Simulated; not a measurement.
C$_{2}$H$_{3}$FNSi, SMILES `C[Si](F)C#N` radical, 8 atoms. The species carries charge 0 and has multiplicity 2. All runs use 4 threads of an Intel Xeon on a shared host. Correlated methods freeze the cores. Open-shell runs search over several starts.

(1) How many basis functions does each run have, and how long does it take? UKS PBE0-D4/def2-QZVPP energy; UKS PBE0-D4/def2-SVP energy; UKS ωB97M-V/def2-SVP energy; UKS ωB97M-V/def2-QZVPP energy; direct RPA on PBE orbitals/def2-TZVPP energy; UKS PBE0-D4/def2-TZVP relaxation (6 steps); UKS PBE0-D4/def2-TZVPP energy; UKS HSE06 (plane-wave form)-D4/def2-TZVPP energy; UHF-CCSD(T)/def2-TZVPP energy; UKS ωB97X-V/def2-TZVPP energy; UHF-MP2/def2-QZVPP energy; UKS PBE0-D4/def2-TZVP frequencies. (An estimate is asked.)

## Answers

(1) The calculation gave: Other jobs shared the machine, so times are rough.

```csv
level,job,functions,wall time,peak host memory (GiB)
UKS PBE0-D4/def2-SVP,energy,89,1.1 s,0.43
UKS PBE0-D4/def2-TZVPP,energy,208,2.8 s,0.57
UKS HSE06 (plane-wave form)-D4/def2-TZVPP,energy,208,3.1 s,0.61
UKS ωB97M-V/def2-SVP,energy,89,3.7 s,0.43
direct RPA on PBE orbitals/def2-TZVPP,energy,208,4.6 s,0.59
UKS ωB97X-V/def2-TZVPP,energy,208,7 s,0.76
UKS PBE0-D4/def2-QZVPP,energy,388,8.5 s,1.4
UKS ωB97M-V/def2-QZVPP,energy,388,15 s,1.8
UKS PBE0-D4/def2-TZVP,relaxation (6 steps),179,18 s,0.5
UHF-MP2/def2-QZVPP,energy,388,23 s,1.9
UKS PBE0-D4/def2-TZVP,frequencies,179,73 s,0.5
UHF-CCSD(T)/def2-TZVPP,energy,208,120 s,7.7
```
